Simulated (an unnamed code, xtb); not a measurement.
CH3AlF2O2: which of two structures lies lower

Structure X: a singlet given by its coordinates. Structure Y: `[F][Al-]1([F])[O]C[OH+]1`, a singlet. Both are isolated molecules in the gas phase, relaxed with PBE0-D3(BJ)/def2-SVP.

X (Å):

```xyz
9

C    -0.6726    0.6784   -0.5238
Al    0.7145    1.8961    1.5987
F     1.8718    0.8548    2.1934
F     1.1144    2.6839    0.1677
O    -0.4760    0.6122    0.6749
O    -0.3261    2.7422    2.6399
H    -0.1712    1.4594   -1.1268
H    -1.3559   -0.0494   -1.0014
H    -0.3764    2.5963    3.5842
```

Close contacts (Å): C1–O5 1.22, Al2–F3 1.67, Al2–F4 1.68, Al2–O5 1.98, Al2–O6 1.70, C1–H7 1.11, C1–H8 1.11, O6–H9 0.96.

Y (Å):

```xyz
9

C     0.1813   -0.7968    2.7468
Al    0.8222    0.1491    0.6761
F    -0.1910    0.9295   -0.3754
F     2.3143   -0.2988    0.1004
O     0.0526   -1.4817    1.4200
O     0.6386    0.4250    2.4153
H     0.5205   -2.3266    1.3709
H    -0.8311   -0.8013    3.1885
H     0.8737   -1.4058    3.3615
```

**Question.** Estimate E(Y) − E(X) at the level CCSD(T)/def2-SVP + ΔMP2/def2-TZVPP.

**Answer.** Too close to call at this level: CCSD(T)/def2-SVP + ΔMP2/def2-TZVPP gives E(Y) − E(X) = +0.78 kcal/mol.

Level by level:

```tsv
level	geometry	E(Y) − E(X) (kcal/mol)	departure from the last row (kcal/mol)	job, with rough time for the two
GFN2-xTB	GFN2-xTB	−8.12	−8.89	optimisation
HF/STO-3G	GFN2-xTB	−52.88	−53.66	single point, 0.28 s
r2SCAN-D4/def2-SVP	GFN2-xTB	−4.15	−4.93	single point, 3.1 s
PBE0-D3(BJ)/def2-SVP	PBE0-D3(BJ)/def2-SVP	−5.30	−6.08	optimisation, 80 s
HF/def2-SVP	PBE0-D3(BJ)/def2-SVP	+3.62	+2.84	part of the CCSD(T) run
MP2/def2-SVP	PBE0-D3(BJ)/def2-SVP	+0.63	−0.15	part of the CCSD(T) run
CCSD(T)/def2-SVP	PBE0-D3(BJ)/def2-SVP	+1.62	+0.85	single point
CCSD(T)/def2-SVP + ΔMP2/def2-TZVPP	PBE0-D3(BJ)/def2-SVP	+0.78		single point, 26 s
```

The largest departure from CCSD(T)/def2-SVP + ΔMP2/def2-TZVPP is that of HF/STO-3G, 53.66 kcal/mol. The last row adds to CCSD(T) the change of the MP2 difference between the two basis sets, here −0.85 kcal/mol.

With harmonic frequencies from PBE0-D3(BJ)/def2-SVP (ideal gas, rigid rotor, one conformer each, 298.15 K, 1 atm): the zero-point term adds +2.44 kcal/mol; ΔH is +2.37 and ΔG +4.08 kcal/mol.

The correlated steps freeze 10 core orbitals. Codes used: unnamed code, xtb 6.7.1; the last row on 2 threads of Arm Neoverse V2 on a shared host.
